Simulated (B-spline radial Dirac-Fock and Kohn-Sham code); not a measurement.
## Magnetic form factor of the 4f shell of Am⁴⁰⁺

System: the Am⁴⁰⁺ ion, configuration [Kr] 4d10 4f9.

Model: configuration-average Dirac-Fock orbitals. Program: a radial finite-basis atomic code. ⟨j_K⟩ is the integral of the 4f radial density with the spherical Bessel function j_K(4πsr), s = sin θ/λ.

Hund's rules give S = 5/2, L = 5, J = 15/2 for 4f9, so g = 1.333, and the dipole approximation is F = ⟨j0⟩ + C₂⟨j2⟩ with C₂ = (2 − g)/g = 0.500.

| s (Å⁻¹) | ⟨j0⟩ | ⟨j2⟩ | ⟨j4⟩ | ⟨j6⟩ | F (dipole) |
| --- | --- | --- | --- | --- | --- |
| 0 | 1.0000 | 0.0000 | 0.0000 | 0.0000 | 1.0000 |
| 0.04 | 0.9988 | 0.0005 | 0.0000 | 0.0000 | 0.9990 |
| 0.05 | 0.9981 | 0.0008 | 0.0000 | 0.0000 | 0.9984 |
| 0.06 | 0.9972 | 0.0011 | 0.0000 | 0.0000 | 0.9978 |
| 0.08 | 0.9950 | 0.0020 | 0.0000 | 0.0000 | 0.9960 |
| 0.1 | 0.9923 | 0.0031 | 0.0000 | 0.0000 | 0.9938 |
| 0.12 | 0.9889 | 0.0044 | 0.0000 | 0.0000 | 0.9911 |
| 0.16 | 0.9803 | 0.0078 | 0.0000 | 0.0000 | 0.9842 |
| 0.2 | 0.9694 | 0.0122 | 0.0001 | 0.0000 | 0.9755 |
| 0.26 | 0.9488 | 0.0203 | 0.0002 | 0.0000 | 0.9589 |
| 0.33 | 0.9188 | 0.0319 | 0.0004 | 0.0000 | 0.9348 |
| 0.42 | 0.8717 | 0.0499 | 0.0011 | 0.0000 | 0.8966 |
| 0.53 | 0.8033 | 0.0751 | 0.0025 | 0.0001 | 0.8409 |
| 0.67 | 0.7039 | 0.1100 | 0.0060 | 0.0002 | 0.7589 |
| 0.86 | 0.5586 | 0.1561 | 0.0141 | 0.0008 | 0.6367 |
| 1.09 | 0.3872 | 0.2004 | 0.0296 | 0.0027 | 0.4874 |
| 1.39 | 0.2012 | 0.2283 | 0.0562 | 0.0083 | 0.3153 |

Radial moments of the shell: ⟨r²⟩ = 0.1054, ⟨r⁴⟩ = 0.01795, ⟨r⁶⟩ = 0.004529 in powers of bohr.

Values without a named source are computed, but for edge energies of neutral atoms, which are taken from tables.
